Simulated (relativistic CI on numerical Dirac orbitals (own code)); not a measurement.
Calculated levels, No XXIV

Calculated at this level of theory: Dirac-Coulomb-Breit CI, orbitals from a KLI potential per configuration, a model potential for QED, unscaled Slater integrals (own radial code, finite nucleus).

Configurations in the expansion (outside the closed core [Kr] 4d10 4f14 5s2): 5p⁶5d¹⁰6s, 5p⁶5d¹⁰5f, 5p⁶5d¹⁰6p, 5p⁶5d¹⁰6d, 5p⁶5d⁹6s5f, 5p⁶5d¹⁰6f, 5p⁶5d⁹6s², 5p⁶5d¹⁰5g, 5p⁶5d¹⁰6g, 5p⁶5d⁹6s5g, 5p⁶5d¹⁰7s, 5p⁵5d¹⁰6s5f, 5p⁶5d⁹6s6p, 5p⁶5d¹⁰7p, 5p⁶5d¹⁰7d, 5p⁶5d⁹6s6d, 5p⁵5d¹⁰6s5g, 5p⁶5d¹⁰8s. Double excitations out of closed p, d and f shells are left out; levels of such configurations are missing from the list, as are those of other unlisted configurations, and high levels can miss mixing partners.

The lowest level is 5p⁶5d¹⁰6s ²S1/2, with 100 % of that term; Hund's rules for 5p⁶5d¹⁰6s give ²S with J = 1/2, in agreement.

```
No.  Configuration  Term     J  E (cm⁻¹)    %  Lifetime (s)
  1      5p⁶5d¹⁰6s    ²S   1/2         0  100              
  2      5p⁶5d¹⁰5f   ²F°   5/2     63458  100      1.11e+06
  3      5p⁶5d¹⁰5f   ²F°   7/2     95945  100      2.53e-03
  4      5p⁶5d¹⁰6p   ²P°   1/2    293364   99      8.12e-11
  5      5p⁶5d¹⁰6p   ²P°   3/2    629530   99      8.93e-12
  6      5p⁶5d¹⁰6d    ²D   3/2   1086287  100      1.88e-12
  7      5p⁶5d¹⁰6d    ²D   5/2   1143739   99      3.09e-12
  8     5p⁶5d⁹6s5f   ⁴P°   1/2   1206650   91      1.12e-08
  9     5p⁶5d⁹6s5f   ⁴P°   3/2   1221229   75      1.58e-09
 10      5p⁶5d⁹6s²    ²D   5/2   1221441   99      3.12e-10
 11     5p⁶5d⁹6s5f   ²P°   1/2   1234346   75      3.59e-09
 12     5p⁶5d⁹6s5f   ⁴D°   5/2   1244912   46      1.32e-06
 13     5p⁶5d⁹6s5f   ⁴H°  11/2   1245590   57      3.39e-06
 14     5p⁶5d⁹6s5f   ²H°   9/2   1249164   49      1.07e-07
 15     5p⁶5d⁹6s5f   ²D°   3/2   1255324   30      2.08e-09
 16     5p⁶5d⁹6s5f   ⁴F°   7/2   1260025   51      1.41e-05
 17     5p⁶5d⁹6s5f   ⁴H°  13/2   1262418  100      1.19e-02
 18     5p⁶5d⁹6s5f   ⁴F°   5/2   1268039   37      1.05e-07
 19     5p⁶5d⁹6s5f   ⁴G°   9/2   1268405   39      2.48e-07
 20     5p⁶5d⁹6s5f   ²G°   7/2   1273012   45      7.97e-08
 21     5p⁶5d⁹6s5f   ²D°   5/2   1280446   50      1.20e-07
 22     5p⁶5d⁹6s5f   ²D°   3/2   1280469   50      6.41e-09
 23     5p⁶5d⁹6s5f   ²H°  11/2   1281125   84      9.19e-08
 24     5p⁶5d⁹6s5f   ⁴F°   9/2   1293141   57      3.22e-07
 25     5p⁶5d⁹6s5f   ⁴G°  11/2   1301000   81      4.30e-07
 26     5p⁶5d⁹6s5f   ²F°   7/2   1304718   54      7.87e-08
 27     5p⁶5d⁹6s5f   ²F°   7/2   1312269   49      3.31e-07
 28     5p⁶5d⁹6s5f   ²G°   9/2   1315691   63      9.04e-08
 29     5p⁶5d⁹6s5f   ²F°   5/2   1317909   41      9.58e-08
 30      5p⁶5d¹⁰5g    ²G   7/2   1330995  100      9.93e-13
 31      5p⁶5d¹⁰5g    ²G   9/2   1331836  100      1.05e-12
 32     5p⁶5d⁹6s5f   ⁴D°   1/2   1335960   72      5.30e-12
 33     5p⁶5d⁹6s5f   ⁴D°   3/2   1341666   41      5.39e-12
 34      5p⁶5d⁹6s²    ²D   3/2   1376460  100      4.29e-09
 35     5p⁶5d⁹6s5f   ⁴H°   7/2   1393271   77      2.62e-07
 36     5p⁶5d⁹6s5f   ²H°   9/2   1402785   43      6.62e-08
 37     5p⁶5d⁹6s5f   ²D°   3/2   1406987   46      8.23e-08
 38     5p⁶5d⁹6s5f   ²D°   5/2   1407887   49      7.48e-08
 39     5p⁶5d⁹6s5f   ⁴D°   5/2   1423728   37      2.48e-07
 40     5p⁶5d⁹6s5f   ²D°   3/2   1431891   32      2.89e-10
 41     5p⁶5d⁹6s5f   ⁴G°   5/2   1433095   61      7.32e-08
 42     5p⁶5d⁹6s5f   ⁴G°   7/2   1438552   44      5.32e-08
 43     5p⁶5d⁹6s5f   ²H°  11/2   1439579   58      6.27e-08
 44     5p⁶5d⁹6s5f   ²H°   9/2   1443482   61      8.35e-07
 45     5p⁶5d⁹6s5f   ²F°   7/2   1454389   46      3.97e-08
 46     5p⁶5d⁹6s5f   ²G°   9/2   1459413   50      5.35e-08
 47     5p⁶5d⁹6s5f   ²F°   5/2   1463340   52      2.96e-08
 48     5p⁶5d⁹6s5f   ²G°   7/2   1466442   62      4.56e-08
 49     5p⁶5d⁹6s6p   ⁴P°   5/2   1475061   35      3.32e-09
 50     5p⁶5d⁹6s6p   ⁴F°   7/2   1501873   39      1.43e-10
 51     5p⁶5d⁹6s6p   ²F°   5/2   1504243   42      1.69e-10
 52     5p⁶5d⁹6s6p   ²P°   3/2   1508351   34      1.06e-10
 53      5p⁶5d¹⁰7s    ²S   1/2   1585724  100      1.69e-12
 54     5p⁶5d⁹6s6p   ⁴F°   3/2   1627455   35      1.59e-12
 55     5p⁶5d⁹6s5f   ²P°   1/2   1636301   49      3.88e-13
 56     5p⁶5d⁹6s6p   ⁴F°   3/2   1643042   43      6.96e-13
 57     5p⁶5d⁹6s6p   ²F°   5/2   1659672   38      7.61e-11
 58      5p⁶5d¹⁰6f   ²F°   5/2   1687553   98      3.71e-12
 59     5p⁶5d⁹6s5f   ²P°   1/2   1693330   32      1.74e-13
 60     5p⁶5d⁹6s5f   ²P°   3/2   1696357   49      1.37e-13
 61      5p⁶5d¹⁰6f   ²F°   7/2   1701454  100      4.20e-12
 62      5p⁶5d¹⁰7p   ²P°   1/2   1751240   80      6.67e-13
 63     5p⁶5d⁹6s6p   ⁴F°   9/2   1814156  100      6.59e-07
 64     5p⁶5d⁹6s6p   ²D°   5/2   1830091   42      1.70e-10
 65     5p⁶5d⁹6s6p   ²P°   3/2   1830441   34      1.86e-12
 66     5p⁶5d⁹6s6p   ⁴D°   7/2   1832864   61      1.97e-09
 67     5p⁶5d⁹6s6p   ²P°   1/2   1833517   81      8.65e-13
 68     5p⁶5d⁹6s6p   ²P°   3/2   1876492   70      1.29e-12
 69     5p⁶5d⁹6s6p   ²F°   7/2   1877431   77      3.76e-12
 70     5p⁶5d⁹6s6p   ²D°   5/2   1889468   70      3.62e-12
```

Energies count from the lowest computed level; ° marks odd parity; lifetimes are radiative, by E1, M1, E2, M2, E3 decay to levels of this space only.

The mean weight of the leading LS term, summed over parents, in these 70 levels is 64 %, and that of the leading jj configuration (from the same eigenvectors) 90 %, so jj coupling describes them better and the LS labels are nominal.

At this charge transitions that keep the count of f electrons are usually good to a few per cent. Levels that differ in their count of f electrons can be misplaced by several ten thousand cm⁻¹, since the correlation energy of f electrons is missing or only estimated; rates across such gaps can be off by orders of magnitude.

LS names give the leading component of a level, which can be under half, so a name can repeat, a term be missing and a line seem to break the LS rules.

Run time: the run behind this took 2.6 s on one thread of Intel Xeon Platinum 8488C (Sapphire Rapids). The host was shared with other jobs, which can slow a run.
